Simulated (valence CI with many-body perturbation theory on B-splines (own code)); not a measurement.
The numbers below are computed, except where a source is named.
Hyperfine factors and g values of Rg LXII

Level of theory: configuration interaction combined with many-body perturbation theory (CI+MBPT): four valence electrons over a frozen Dirac-Fock core [Kr] 4d10, radial functions for each j: 7 s, 7 p, 7 d, 7 f, 4 g, 2 h, with the one-electron correlation potential Σ1, the two-electron term Σ2, the three-electron term Σ3, Breit, model QED; selected CI, second order for the rest, scaled by the run's own slope (own B-spline code, finite nucleus).

The last digits are not significant, and no measured levels were compared; by estimate large intervals hold to a few tenths of a per cent, small ones and those within an open d or f shell to about a per cent. The list stops below the first excitations out of the core. The start configuration was taken from a lighter ion of the sequence.

A/g_I is the dipole constant over the nuclear g factor μ/I (μ in nuclear magnetons, uniformly magnetised nucleus), B/Q the quadrupole constant per barn. Both hold the static response of the core; the bare values leave it out. Large factors of s and p1/2 electrons are usually good to 5 to 10 %; those of open d and f shells near neutrality can be off by tens of per cent, and small factors of p3/2, d and f electrons come from cancelling terms and can be off by a factor of two or in sign, in half-filled shells by more. B is blank for J = 1/2, where it vanishes, and for nearly pure S terms. Energies count from the lowest level. Levels with J = 0 are left out.

Levels are named by their leading jj configuration (3d3/2^4 stands for four electrons in 3d with j = 3/2), which in mixed levels can hold well under half, so a name can repeat and another be missing. Letters in brackets count levels of one name in rising energy.

```
                    Level  E (cm⁻¹)      g  A/g_I (MHz)  A/g_I bare  B/Q (MHz/b)  B/Q bare
            (4f5/2^4) J=4         0  0.796        28700       28100       -23700    -21400
            (4f5/2^4) J=2     58279  0.848        27700       27700        19300     17400
  (4f5/2^3 4f7/2) J=5 [a]    298560  0.948        21900       22200       -16500    -15000
  (4f5/2^3 4f7/2) J=4 [a]    330750  0.939        23100       23600       -21100    -18800
  (4f5/2^3 4f7/2) J=1 [a]    346760  0.282        54300       51300         4380      3860
  (4f5/2^3 4f7/2) J=6 [a]    353010  0.958        21900       22300          296      92.5
      (4f5/2^3 4f7/2) J=7    359260  0.972        21500       22100        16500     14400
  (4f5/2^3 4f7/2) J=3 [a]    362470  0.932        23600       24000       -21000    -18700
      (4f5/2^3 4f7/2) J=8    363470  0.983        21100       21800        33200     29100
  (4f5/2^3 4f7/2) J=2 [a]    366840  0.786        29900       29400        -9080     -7920
  (4f5/2^3 4f7/2) J=3 [b]    375210  1.072        16400       17400        23800     21200
  (4f5/2^3 4f7/2) J=2 [b]    390930  1.262         8490       10800        -9720     -9150
  (4f5/2^3 4f7/2) J=5 [b]    412670  1.033        18500       19400         5480      4290
  (4f5/2^3 4f7/2) J=4 [b]    448210  1.093        15800       17000        29700     26100
  (4f5/2^3 4f7/2) J=1 [b]    477290  1.490        -4780       -1820         7810      6860
  (4f5/2^3 4f7/2) J=6 [b]    507120  1.030        19000       19900        34400     30200
  (4f5/2^3 4f7/2) J=4 [c]    508140  1.054        17700       18700        10800      9460
  (4f5/2^3 4f7/2) J=3 [c]    542720  1.112        14700       16000         5740      4870
  (4f5/2^3 4f7/2) J=5 [c]    542850  1.069        17600       18800        54300     48400
  (4f5/2^3 4f7/2) J=2 [c]    544750  1.212         9300       11000        25100     22400
(4f5/2^2 4f7/2^2) J=6 [a]    627720  1.022        18200       18900        -9250     -8420
(4f5/2^2 4f7/2^2) J=7 [a]    659330  1.041        17900       18800         3320      2680
(4f5/2^2 4f7/2^2) J=8 [a]    671330  1.050        17800       18800        16700     14300
(4f5/2^2 4f7/2^2) J=4 [a]    679420  0.992        20700       21400       -20500    -18000
(4f5/2^2 4f7/2^2) J=5 [a]    680450  1.078        15700       16700        -8440     -7850
(4f5/2^2 4f7/2^2) J=2 [a]    689320  0.978        20900       21400         3470      2890
(4f5/2^2 4f7/2^2) J=3 [a]    693710  0.961        21500       21900       -15500    -13800
(4f5/2^2 4f7/2^2) J=1 [a]    705530  1.000        20400       21200        -2800     -2590
    (4f5/2^2 4f7/2^2) J=9    707870  1.027        18700       19500        47000     41700
(4f5/2^2 4f7/2^2) J=2 [b]    708050  1.323         3930        6180         3170      2810
(4f5/2^2 4f7/2^2) J=8 [b]    714720  1.007        19500       20200        25100     22500
(4f5/2^2 4f7/2^2) J=4 [b]    719650  1.201         9810       11400         6530      5290
(4f5/2^2 4f7/2^2) J=6 [b]    730180  1.022        19000       19800          153       115
(4f5/2^2 4f7/2^2) J=5 [b]    731420  1.024        19300       20300        -6180     -5500
(4f5/2^2 4f7/2^2) J=2 [c]    732920  0.720        34000       33400         1700      1850
(4f5/2^2 4f7/2^2) J=4 [c]    734270  1.091        14400       15300        17900     16000
(4f5/2^2 4f7/2^2) J=3 [b]    742040  1.155        11700       13000        11800     10500
(4f5/2^2 4f7/2^2) J=7 [b]    742350  1.027        19100       20000        15300     13600
```

Run time: the calculation behind this needed 1.9 min of wall time on one thread of Intel Xeon at 2.3 GHz. The host was shared with other jobs, which can slow a run.
